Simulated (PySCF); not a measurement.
Give a PBE0-D3(BJ)/def2-SVP geometry of [OsCp(CO)3]+ (`[O+]#[C-]->[Os+2]1234(<-[C-]#[O+])(<-[C-]#[O+])<-[cH]5[cH]->1[cH]->2[cH-]->3[cH]->45`). (Charge +1 and singlet state.)

```xyz
17
C8H5O3Os angstrom
Os    -0.0132    0.0306   -0.6454
C     -1.1882   -0.1818    1.2838
C     -0.4546    1.0452    1.3456
C      0.9347    0.7476    1.2910
C      1.0722   -0.6845    1.2207
C     -0.2303   -1.2484    1.2261
H     -2.2705   -0.2896    1.3441
H     -0.8890    2.0435    1.4139
H      1.7485    1.4704    1.3444
H      2.0100   -1.2397    1.2009
H     -0.4630   -2.3135    1.1915
C      1.5519    0.1484   -1.7674
O      2.5084    0.2229   -2.3718
C     -0.8768    1.4268   -1.6533
O     -1.4007    2.2793   -2.1869
C     -0.7944   -1.3142   -1.7849
O     -1.2735   -2.1437   -2.3919
```

Any rigid rotation of these coordinates is as good. Atoms count from 1 in this order. The C–C distances run from 1.419 Å (C5–C6) to 1.440 Å (C4–C5), a spread of 0.021 Å. All 3 C–O bonds measure 1.134 Å. Os1 (osmium bonded to 8 C) has angles from 36.3° to 157.0°. The C–Os distances run from 1.926 Å (Os1–C14) to 2.278 Å (Os1–C3), a spread of 0.352 Å.

Bonds between heavy atoms (Å): Os1–C2 2.269, Os1–C3 2.278, Os1–C4 2.272, Os1–C5 2.274, Os1–C6 2.277, Os1–C12 1.929, Os1–C14 1.926, Os1–C16 1.928, C2–C3 1.431, C2–C6 1.435, C3–C4 1.422, C4–C5 1.440, C5–C6 1.419, C12–O13 1.134, C14–O15 1.134, C16–O17 1.134.

The calculation used PBE0-D3(BJ)/def2-SVP geometry optimisation, gas phase, def2 core potentials past Kr (PySCF 2.14.0).

Point group: near Cs, missed by 0.20 Å at most; the miss may be what the optimiser left on a soft mode. PBE0-D3(BJ)/def2-SVP frequencies: not computed here. Torsions: Os1–C2–C3–Os1 0°, Os1–C2–C6–Os1 0°, Os1–C3–C4–Os1 0°, Os1–C4–C5–Os1 0°, Os1–C5–C6–Os1 0°.

The run took 8.6 min of wall time on one thread of an AMD EPYC 7R13, shared host with 48 logical CPUs at a one-minute load of 30, and the process peaked at 1.1 GiB of memory. These figures are those of the optimisation.
